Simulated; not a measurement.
Results of a calculation; reference values are marked as such.
Problem. Species: the protactinium ion Pa1.5+. Configuration: [Ne] 3s1.5 3p6 3d10 4s2 4p6 4d10 4f14 5s2 5p6 5d10 5f2 6s2 6p6 7s2 (fractional occupations, a model configuration). Level of theory: Dirac Kohn-Sham, PBE, spin-unpolarised, spherical densities, finite nucleus; open shells fill j = l - 1/2 first; Fermi nuclear charge, rms radius 5.6995 fm (a radial shooting solver on a logarithmic mesh with Libxc functionals). Some entries of the table are withheld. Estimate them.

| orbital | occ. | eigenvalue (hartree) | <1/r> (bohr^-1) | r(max) (bohr) |
|---|---|---|---|---|
| 1s1/2 | 2 | -4142.113 | 120.1 | 0.008290 |
| 2s1/2 | 2 | -772.3484 | 30.31 | 0.04938 |
| 2p1/2 | 2 | -745.3818 | (1) | 0.03531 |
| 2p3/2 | 4 | -612.0690 | (2) | 0.04411 |
| 3s1/2 | 1.5 | -195.4380 | 11.06 | 0.1392 |
| 3p1/2 | 2 | -183.0419 | 10.98 | 0.1288 |
| 3p3/2 | 4 | -152.3190 | 8.920 | 0.1463 |
| 3d3/2 | 4 | -132.3743 | (3) | 0.1126 |
| 3d5/2 | 6 | -126.0933 | (4) | 0.1172 |
| 4s1/2 | 2 | (5) | 4.750 | 0.3095 |
| 4p1/2 | 2 | -44.43175 | 4.645 | 0.3053 |
| 4p3/2 | 4 | -36.42075 | 3.935 | 0.3392 |
| 4d3/2 | 4 | -27.37729 | 3.758 | 0.3268 |
| 4d5/2 | 6 | -25.89183 | 3.610 | 0.3366 |
| 4f5/2 | 6 | -14.01979 | 3.350 | 0.2860 |
| 4f7/2 | 8 | -13.63006 | 3.294 | 0.2903 |
| 5s1/2 | 2 | -11.45640 | 2.104 | 0.6442 |
| 5p1/2 | 2 | (6) | 1.994 | 0.6630 |
| 5p3/2 | 4 | (7) | 1.732 | 0.7339 |
| 5d3/2 | 4 | -4.18228 | 1.512 | 0.7943 |
| 5d5/2 | 6 | -3.90124 | 1.457 | 0.8177 |
| 6s1/2 | 2 | -2.16863 | 0.8937 | 1.372 |
| 6p1/2 | 2 | -1.53189 | 0.7951 | 1.494 |
| 6p3/2 | 4 | -1.21150 | 0.6894 | 1.677 |
| 5f5/2 | 2 | -0.60763 | 0.9375 | 1.062 |
| 5f7/2 | 0 | -0.57673 | 0.9151 | 1.082 |
| 7s1/2 | 2 | -0.48665 | 0.3561 | 3.233 |

Solution. 
(1) 2p1/2 <1/r> (bohr^-1): 30.29
(2) 2p3/2 <1/r> (bohr^-1): 22.51
(3) 3d3/2 <1/r> (bohr^-1): 8.823
(4) 3d5/2 <1/r> (bohr^-1): 8.403
(5) 4s1/2 eigenvalue (hartree): -50.04719
(6) 5p1/2 eigenvalue (hartree): -9.27789
(7) 5p3/2 eigenvalue (hartree): -7.39615

Run time: the run behind this took 0.27 s of wall time on one thread (processor not recorded).
